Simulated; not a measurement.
Reactions of `CO[SiH](F)[SeH]`.

Gas-phase electronic energies from the program, PBE0-D4/def2-TZVP geometries. CCSD(T)/CBS is the MP2 limit (def2-TZVPP, def2-QZVPP) plus CCSD(T) − MP2 in def2-TZVPP, frozen cores. This one scheme is used for every species. Functionals use def2-TZVPP. Elements past krypton have def2 core potentials. For In, Se outer-core shells are correlated without core-valence functions, which leaves a few kJ/mol of doubt a bond. Scalar relativity is left out up to krypton. Each species was taken in one conformer, which may not be the lowest.

| reaction | PBE0-D4 (eV) |
| --- | --- |
| `CO[SiH](F)[SeH]` + `CBC` → `CB(C)[SeH]` + `CO[SiH2]F` | -0.23 |
| `CO[SiH](F)[SeH]` → `CO[Si]F` + H₂Se | 2.12 |
| `CO[SiH](F)[SeH]` + `BN` → `BNC` + `O[SiH](F)[SeH]` | -0.31 |
| `CO[SiH](F)[SeH]` + `C=CCCCl` → `CO[SiH2][SeH]` + `C=CCC(F)Cl` | 2.23 |
| `CO[SiH](F)[SeH]` + CH₃SH → `CO[SiH](F)SC` + H₂Se | -0.04 |
| `CO[SiH](F)[SeH]` + CH₃OH → `CO[SiH](F)OC` + H₂Se | -0.50 |
| `CO[SiH](F)[SeH]` + CH₄ → `C[SiH](F)[SeH]` + CH₃OH | 1.04 |
| `CO[SiH](F)[SeH]` → `F[SiH2]OC[SeH]` | 1.10 |
| `CO[SiH](F)[SeH]` + `[F][InH2]` → `[F][InH][SeH]` + `CO[SiH2]F` | -0.46 |
| `CO[SiH](F)[SeH]` + NH₃ → `CO[SiH](N)F` + H₂Se | -0.04 |

Question: Give the CCSD(T)/CBS values in the same order. (Estimate.)

Answer: the program gave: -0.26, 2.07, -0.31, 2.37, -0.02, -0.59, 1.11, 1.09, -0.53, -0.08 eV.

Largest T1 diagnostic: 0.016, for `[F][InH2]`.

Wall times of runs on species here (3 to 13 atoms): PBE0-D4/def2-TZVPP single point (23 runs), 0.25 to 4.2 s each on 2 to 4 threads, plus one NVIDIA H100 GPU for 2 of the runs; PBE0-D4/def2-TZVP vibrational analysis (21 runs), 1.7 s to 4 min each on 2 to 4 threads. They ran on various AMD EPYC, Arm Neoverse and Intel Xeon processors (where recorded). Some hosts and some GPUs were shared with other jobs. The program was a development build.
